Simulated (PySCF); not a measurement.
Finite-field polarisability of Se⁻ (selenium, charge -1)

[Ar] 3d10 4s2 4p5, 2P determinant. Computed with PySCF 2.14 in aug-cc-pVTZ-PP with ECP10MDF (6s5p4d2f, 55 functions), with a scalar-relativistic core potential. Frozen: 3s2 3p6 3d10. Energy changes in a uniform field (μhartree):

| axis | F (au) | HF | MP2 | CCSD | CCSD(T) |
| --- | --- | --- | --- | --- | --- |
| x | 0.0022 | -102.585 | -110.583 | -110.692 | -112.752 |
| x | 0.0044 | -410.511 | -442.559 | -443.023 | -451.278 |
| y | 0.0018 | -96.514 | -106.002 | -105.409 | -108.552 |
| y | 0.0036 | -386.371 | -424.364 | -422.025 | -434.623 |

By symmetry the remaining axis equals y.

Task: Derive α along x at CCSD(T) from the two fields.

Result: With ΔE = −αF²/2 − γF⁴/24, α = −(16 ΔE(F) − ΔE(2F))/(6F²) = 46.58 bohr³.

Task: And the mean polarisability at each level?

Result: The components xx, yy, zz at CCSD(T) are 46.58, 66.99, 66.99, the third axis being equal by symmetry to one of the two computed. Means: HF 53.83, MP2 58.84, CCSD 58.61, CCSD(T) 60.19 bohr³.

The polarisability of an anion needs two sets of diffuse s and p functions; this basis lacks them, so these values show the method and not the converged property.
